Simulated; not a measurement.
Reactions of ClH7N2Si2, SMILES `N[SiH](Cl)N[SiH3]`.

Isolated molecules relaxed with PBE0-D4/def2-TZVP; ΔE leaves out vibrations. CBS: MP2 limit from def2 TZ/QZ plus the TZ coupled-cluster correction, frozen cores. This one scheme is used for every species. Functionals use def2-TZVPP. Elements past krypton have def2 core potentials. For Ge, I outer-core shells are correlated without core-valence functions, which leaves a few kJ/mol of doubt a bond. Scalar relativity is left out up to krypton. Each species was taken in one conformer, which may not be the lowest.

```tsv
reaction	CCSD(T)/CBS(def2) (eV)
`N[SiH](Cl)N[SiH3]` + `SS` → `[SiH3]SS` + `N[SiH](N)Cl`	-0.03
`N[SiH](Cl)N[SiH3]` + `[OH][Ge][O][SiH3]` → `[SiH3][O][Ge][O][SiH3]` + `N[SiH](N)Cl`	-0.46
`N[SiH](Cl)N[SiH3]` + `[SiH3][NH][GeH3]` → `[SiH3][N]([SiH3])[GeH3]` + `N[SiH](N)Cl`	-0.07
`N[SiH](Cl)N[SiH3]` + `N[SiH](O)O` → `N[Si@H](Cl)O[Si@@H](N)O` + `N[SiH3]`	-0.50
`N[SiH](Cl)N[SiH3]` + `O[Si](O)(Cl)Cl` → `O[Si](Cl)(Cl)O[SiH3]` + `N[SiH](N)Cl`	-0.54
`N[SiH](Cl)N[SiH3]` + `N[SiH2][SiH3]` → `[SiH3]N[SiH2]Cl` + `N[SiH](N)[SiH3]`	?
`N[SiH](Cl)N[SiH3]` + H₂O → `N[SiH](O)Cl` + `N[SiH3]`	-0.28
`N[SiH](Cl)N[SiH3]` + `[SiH3]CI` → `[SiH3]C([SiH3])I` + `N[SiH](N)Cl`	0.47
`N[SiH](Cl)N[SiH3]` + `CCl` → `N[SiH](Cl)CCl` + `N[SiH3]`	?
`N[SiH](Cl)N[SiH3]` + `O[SiH3]` → `N[SiH](Cl)O[SiH3]` + `N[SiH3]`	?
```

**Question.** Fill in the missing values. (Estimate.)

**Answer.** The program gave: `N[SiH](Cl)N[SiH3]` + `N[SiH2][SiH3]` → `[SiH3]N[SiH2]Cl` + `N[SiH](N)[SiH3]`: +0.12 eV; `N[SiH](Cl)N[SiH3]` + `CCl` → `N[SiH](Cl)CCl` + `N[SiH3]`: +0.85 eV; `N[SiH](Cl)N[SiH3]` + `O[SiH3]` → `N[SiH](Cl)O[SiH3]` + `N[SiH3]`: -0.50 eV.

Largest T1 diagnostic: 0.015, for `[OH][Ge][O][SiH3]`.

Wall-clock times of runs on species here (3 to 14 atoms): PBE0-D4/def2-TZVPP single point (24 runs), 0.2 to 7.5 s each on 2 to 4 threads, plus one NVIDIA H100 GPU for 4 of the runs; PBE0-D4/def2-TZVP vibrational analysis (19 runs), 0.8 s to 4 min each on 2 to 4 threads, plus one NVIDIA H100 GPU for 2 of the runs. They ran on various AMD EPYC, Arm Neoverse and Intel Xeon processors (where recorded). Some hosts and some GPUs were shared with other jobs. The program was a development build.
